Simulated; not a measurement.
The mean radii <r> (bohr) of the occupied orbitals of an atom or ion are listed with their occupations. Calculated with a radial shooting solver on a logarithmic mesh with Libxc functionals: scalar-relativistic Kohn-Sham, LDA (Slater exchange, VWN5 correlation), spin-polarised, spherical densities, finite nucleus; Fermi nuclear charge, rms radius of each element as measured or else 0.836 A^(1/3) + 0.57 fm.

| orbital | occ. | <r> |
|---|---|---|
| 1s up | 1 | 0.01221 |
| 1s down | 1 | 0.01221 |
| 2s up | 1 | 0.05116 |
| 2s down | 1 | 0.05116 |
| 2p up | 3 | 0.04872 |
| 2p down | 3 | 0.04872 |
| 3s up | 1 | 0.1321 |
| 3s down | 1 | 0.1321 |
| 3p up | 3 | 0.1379 |
| 3p down | 3 | 0.1379 |
| 3d up | 5 | 0.1259 |
| 3d down | 5 | 0.1259 |
| 4s up | 1 | 0.2817 |
| 4s down | 1 | 0.2816 |
| 4p up | 3 | 0.3052 |
| 4p down | 3 | 0.3051 |
| 4d up | 5 | 0.3129 |
| 4d down | 5 | 0.3128 |
| 4f up | 7 | 0.2986 |
| 4f down | 7 | 0.2984 |
| 5s up | 1 | 0.5334 |
| 5s down | 1 | 0.5330 |
| 5p up | 1 | 0.5797 |

Name the element and its charge. Open shells, if any, are filled with parallel spins first.

Answer. Z = 99, einsteinium, charge +36: Es36+ in [Kr] 4d10 4f14 5s2 5p1. The 1s radius gives Z: for a bare nucleus <r> = (2 gamma + 1)/(2Z) with gamma = sqrt(1 - (Z/c)^2), 0.01203 bohr for Z = 99, and screening makes it slightly larger (0.01221 here). The occupations add up to 63, and the charge is Z minus that.

The calculation behind this needed 0.28 s (wall time) on one thread (processor not recorded).
